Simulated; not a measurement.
One change: `N#C[SiH2]Cl` becomes `N#C[SiH2]P`.

PBE0-D4/def2-TZVP geometries, multiplicity 1. Each molecule was computed in one conformer, which needn't be the lowest.

```csv
property,`N#C[SiH2]Cl`
LUMO energy (PBE/def2-TZVPP) / eV,-2.33
HOMO–LUMO gap (PBE0/def2-TZVPP) / eV,8.28
LUMO energy (B3LYP/def2-TZVPP) / eV,-1.58
HOMO energy (B3LYP/def2-TZVPP) / eV,-9.42
HOMO–LUMO gap (B3LYP/def2-TZVPP) / eV,7.84
LUMO energy (ωB97M-V/def2-TZVPP) / eV,0.64
```

**Question.** What does the change do to each property? (Best estimate.)

**Answer.** The program gave:
```
                             property  `N#C[SiH2]P`  shift
    LUMO energy (PBE/def2-TZVPP) / eV         -1.81   0.52
 HOMO–LUMO gap (PBE0/def2-TZVPP) / eV          7.40  -0.88
  LUMO energy (B3LYP/def2-TZVPP) / eV         -1.08   0.50
  HOMO energy (B3LYP/def2-TZVPP) / eV         -8.06   1.36
HOMO–LUMO gap (B3LYP/def2-TZVPP) / eV          6.98  -0.86
LUMO energy (ωB97M-V/def2-TZVPP) / eV          1.04   0.40
```

With PBE0 the HOMO rises by 1.38 eV and the LUMO rises by 0.50 eV, so the gap narrows by about 0.88 eV. PBE moves the HOMO by 1.13 eV and ωB97M-V by 1.52 eV. The zero-point energy changes by 42.0 kJ/mol with +6 modes.

B3LYP here is the variant with VWN-RPA as its local correlation; programs differ in this.

Positive LUMOs are unbound, so they and the gaps depend on the basis.

Wall-clock times of runs on species here (6 to 8 atoms): PBE0-D4/def2-TZVPP single point (2 runs), 2.1 to 2.9 s each; B97M-V/def2-TZVPP single point (2 runs), 4.6 to 11 s each; PBE0-D4/def2-TZVP relaxation (2 runs), 15 to 36 s each; PBE0-D4/def2-TZVP vibrational analysis (2 runs), 52 s to 1.8 min each. They ran on 2 threads of Arm Neoverse V1 (where recorded). Some hosts were shared with other jobs. The program was a development build.
